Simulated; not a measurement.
`C[SiH2]CCF` + `[OH][GeH3]` → `C[SiH2][GeH2][OH]` + `CCF`  (formal exchange of groups at the Si–C bond)

Gas-phase electronic energies from the program, PBE0-D4/def2-TZVP geometries. CCSD(T)/CBS is the MP2 limit (def2-TZVPP, def2-QZVPP) plus CCSD(T) − MP2 in def2-TZVPP, frozen cores. Functionals use def2-TZVPP. B3LYP here is the variant with VWN-RPA as its local correlation; programs differ in this. For Ge outer-core shells are correlated without core-valence functions, which leaves a few kJ/mol of doubt a bond. Scalar relativity is left out up to krypton. Each species was taken in one conformer, which may not be the lowest.

CCSD(T)/CBS gives -20.7 kJ/mol.

Task: Another level gave -16.1 kJ/mol. Which?
A. B2PLYP/def2-TZVPP
B. B3LYP/def2-TZVPP
C. PBE-D4/def2-TZVPP
D. MP2/def2-TZVPP

Result: D. MP2/def2-TZVPP -16.1, B2PLYP -21.8, PBE-D4 -30.4, B3LYP -26.2 kJ/mol.

Task: What do rigid-rotor, harmonic-oscillator terms from PBE0-D4/def2-TZVP frequencies (298.15 K, 1 bar) make of the CCSD(T)/CBS value? (Best estimate.)

Result: the program gave: ΔZPE = +6.3 kJ/mol, ΔH = -13.2 kJ/mol, ΔS = 11 J/(mol·K), ΔG = -16.4 kJ/mol. Modes under 50 cm⁻¹ make the entropy rough.

Largest T1 diagnostic among the species: 0.012.

From BLYP to BHLYP (50 % exact exchange), in def2-TZVPP and without D4, ΔE moves by +9.4 kJ/mol. At CCSD(T), def2-SVP lies +7.9 kJ/mol from the extrapolated value and def2-TZVPP +1.7 kJ/mol.

CCSD(T)/CBS has its own doubt, a few kJ/mol and more with outer-core shells, so smaller differences from it don't rank the levels.

Wall-clock times of runs on species here (6 to 14 atoms): PBE-D4/def2-TZVPP single point (4 runs), 0.4 to 7.5 s each; CCSD(T)/def2-SVP single point (4 runs), 0.45 to 16 s each; MP2/def2-QZVPP single point (3 runs), 10 to 60 s each; CCSD(T)/def2-TZVPP single point (4 runs), 2.5 s to 5.1 min each. They ran on 2 to 4 threads of various Arm Neoverse and Intel Xeon processors (where recorded). Some hosts were shared with other jobs. The program was a development build.
